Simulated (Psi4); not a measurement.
Input for Psi4:
```
memory 2 GB

molecule mol {
0 3
C    -1.077992    0.028385    0.006271
C     0.342172   -0.470086    0.135222
N     1.239834    0.325511   -0.113798
H    -1.555516   -0.607792   -0.737834
H    -1.531941   -0.093953    0.988822
H    -1.176459    1.073377   -0.303366
}

set {
  basis 6-31g*
  reference uks
}

energy('wb97x')
print_variables()
```

What total energy does WB97X/6-31G* (Psi4) give?

-132.537384 Ha

What is the computed number of basis functions (WB97X/6-31G*)?

51

What nuclear repulsion energy does WB97X/6-31G* give?

58.2625 Eh

Estimate the dipole moment that WB97X/6-31G* returns for this input.

2.37 D

What is the computed <S^2> (WB97X/6-31G*)?

2.004

These values belong to the state on which the SCF converged, which isn't shown to be the lowest.
